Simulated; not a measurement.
Consider the ligand exchange at the Si–O bond: `[SiH3][O][Sn][Cl]` + `BNC` → `BN(C)[SiH3]` + `[OH][Sn][Cl]`.

Computed with an electronic-structure code on PBE0-D4/def2-TZVP structures; ΔE is electronic, products minus reactants. CCSD(T)/CBS is the MP2 limit (def2-TZVPP, def2-QZVPP) plus CCSD(T) − MP2 in def2-TZVPP, frozen cores. Functionals use def2-TZVPP. B3LYP here is the variant with VWN-RPA as its local correlation; programs differ in this. HSE06 is defined as in plane-wave codes. Elements past krypton have def2 core potentials. For Sn outer-core shells are correlated without core-valence functions, which leaves a few kJ/mol of doubt a bond. Each species was taken in one conformer, which may not be the lowest.

(1) Is it downhill or uphill in electronic energy at CCSD(T)/CBS, and by how much? (An estimate is asked.)

(2) What do these levels give: B3LYP-D4, HSE06-D4, r2SCAN0, SCS-MP2/def2-TZVPP, MP2/CBS(def2), CCSD/CBS(def2)? (Estimate.)

Largest T1 diagnostic among the species: 0.017.

Answers

(1) The calculation gave: Uphill: ΔE = +0.80 eV.

(2) The program gave: B3LYP-D4 0.84, HSE06-D4 0.78, r2SCAN0 0.82, SCS-MP2/def2-TZVPP 0.83, MP2/CBS(def2) 0.79, CCSD/CBS(def2) 0.82 eV.

From PBE to PBE0 (25 % exact exchange), in def2-TZVPP and without D4, ΔE moves by +0.04 eV. In def2-TZVPP, CCSD(T) changes the Hartree–Fock value by −0.18 eV (the triples alone add −0.03 eV) and MP2 changes it by −0.18 eV.

Wall-clock times of runs on species here (4 to 12 atoms): PBE0-D4/def2-TZVPP single point (4 runs), 0.75 to 5 s each; PBE0-D4/def2-TZVP vibrational analysis (4 runs), 16 s to 3.8 min each. They ran on 2 to 4 threads of Arm Neoverse V2 (where recorded). Some hosts were shared, so the times are rough. The program was a development build.
